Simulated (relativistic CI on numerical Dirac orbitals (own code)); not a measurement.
Electric-dipole transitions in Bk91+

Method of calculation: Dirac-Coulomb-Breit CI, separate exchange-only KLI orbitals for each configuration, model QED, unscaled Slater integrals (own radial code, finite nucleus).

Configuration list (outside the closed core 1s2): 2s2 2p2, 2s 2p3, 2p4, 2s2 2p 3s, 2s2 2p 3p, 2p3 3s, 2s2 2p 3d, 2p3 3p, 2p3 3d, 2s 2p2 3s, 2s 2p2 3p, 2s 2p2 3d, 2s2 2p 4s, 2s2 2p 4p, 2s2 2p 4d, 2s2 2p 4f. Levels of other configurations are missing.

```
λ vac (nm)                 Lower                 Upper   A (s⁻¹)        gf  Branching (%)
   0.05574      2s2 2p2 1D_2 [3]  2s2 2p 3d 3F°_3 [74]  4.91e+15  1.60e+00           95.6
   0.05578     2s 2p3 1D°_2 [12]  2s 2p2 3d 3F_3 [190]  4.47e+15  1.46e+00           93.0
   0.05581      2s 2p3 3D°_3 [9]  2s 2p2 3d 3F_4 [179]  5.05e+15  2.12e+00           98.0
   0.05595      2s 2p3 3P°_2 [4]   2s 2p2 3d 3P_1 [98]  6.12e+15  8.61e-01           89.5
   0.05595      2s2 2p2 3P_0 [1]  2s2 2p 3d 3D°_1 [32]  6.67e+15  9.39e-01           89.0
   0.05598      2s 2p3 3P°_2 [4]   2s 2p2 3d 3D_2 [95]  5.52e+15  1.30e+00           85.1
   0.05601      2s 2p3 3P°_2 [4]   2s 2p2 3d 3D_3 [93]  5.37e+15  1.77e+00           92.3
   0.05601      2s 2p3 1P°_1 [5]  2s 2p2 3d 3F_2 [106]  6.44e+15  1.51e+00           93.0
   0.07143      2s2 2p2 3P_2 [6]  2s2 2p 3d 3D°_3 [96]  4.68e+15  2.51e+00           94.1
   0.07151      2s2 2p2 3P_2 [6]  2s 2p2 3p 3D°_3 [92]  3.03e+15  1.63e+00           85.9
   0.07156      2s2 2p2 3P_2 [6]  2s2 2p 3d 1D°_2 [90]  3.20e+15  1.23e+00           96.6
   0.07160      2s2 2p2 3P_1 [2]  2s2 2p 3d 3P°_2 [36]  2.17e+15  8.34e-01           89.3
   0.07170      2s 2p3 5S°_2 [8]  2s 2p2 3d 3F_3 [115]  6.18e+15  3.33e+00           95.7
   0.07171      2s 2p3 5S°_2 [8]  2s 2p2 3d 3P_2 [114]  3.15e+15  1.22e+00           77.4
   0.07172      2s2 2p2 1D_2 [3]  2s2 2p 3d 3F°_3 [34]  4.72e+15  2.55e+00          100.0
   0.07172      2s 2p3 3D°_3 [9]  2s 2p2 3d 3F_4 [123]  6.05e+15  4.20e+00           99.3
   0.07173      2s2 2p2 3P_1 [2]  2s2 2p 3d 3P°_2 [33]  2.14e+15  8.25e-01           89.0
   0.07173      2s 2p3 3D°_3 [9]  2s 2p2 3d 3D_3 [121]  2.82e+15  1.52e+00           75.2
   0.07181      2s 2p3 3P°_2 [4]   2s 2p2 3d 3D_3 [39]  4.73e+15  2.56e+00          100.0
   0.07183     2s 2p3 1D°_2 [12]  2s 2p2 3d 1F_3 [134]  5.09e+15  2.76e+00           90.9
   0.07183     2s 2p3 3P°_1 [13]  2s 2p2 3d 3D_2 [136]  3.55e+15  1.37e+00           72.3
   0.07184     2s 2p3 3S°_1 [11]  2s 2p2 3d 3P_2 [132]  5.14e+15  1.99e+00           83.3
   0.07201         2p4 3P_2 [14]    2p3 3d 3D°_3 [145]  7.62e+15  4.15e+00           97.0
   0.07226      2s 2p3 1P°_1 [5]   2s 2p2 3d 3D_2 [40]  4.25e+15  1.66e+00           89.2
   0.20454  2s2 2p 3d 3F°_2 [30]  2s2 2p 4f 3G_3 [120]  8.01e+14  3.52e+00           39.2
   0.20545  2s2 2p 3d 3D°_1 [32]  2s2 2p 4f 3F_2 [122]  9.71e+14  3.07e+00           76.4
   0.21197      2s2 2p2 3P_1 [2]     2s 2p3 3S°_1 [11]  3.00e+14  6.07e-01           89.1
   0.21241      2s2 2p2 1D_2 [3]     2s 2p3 1D°_2 [12]  3.07e+14  1.04e+00           92.3
   0.21376  2s2 2p 3d 3F°_3 [34]  2s 2p2 3d 3F_4 [131]  7.65e+14  4.72e+00           36.6
   0.21594  2s2 2p 3d 3F°_3 [34]  2s2 2p 4f 3G_4 [128]  4.46e+14  2.80e+00           57.4
```

Terms are leading LS components. Brackets give the number of a level in order of energy, since labels repeat. The list gives strong lines, with weight on those to low levels, without lines whose two gauges differ by over a factor of 2.5, among the lowest 200 of 274 levels, so that lines to higher ones, which can be the strongest, are missing. Levels whose partners in the same complex of configurations lie outside the list can be far off, and so can their lines. Rates are taken at the computed energies, electric ones in the length gauge.

At this charge energies of transitions that change n are usually good to better than 1 %, and those within a shell (Δn = 0) to a few per cent.

LS names give the leading component of a level, which can be under half, so a name can repeat, a term be missing and a line seem to break the LS rules.

The run behind this took 2.1 s (wall time) on one thread (processor not recorded).
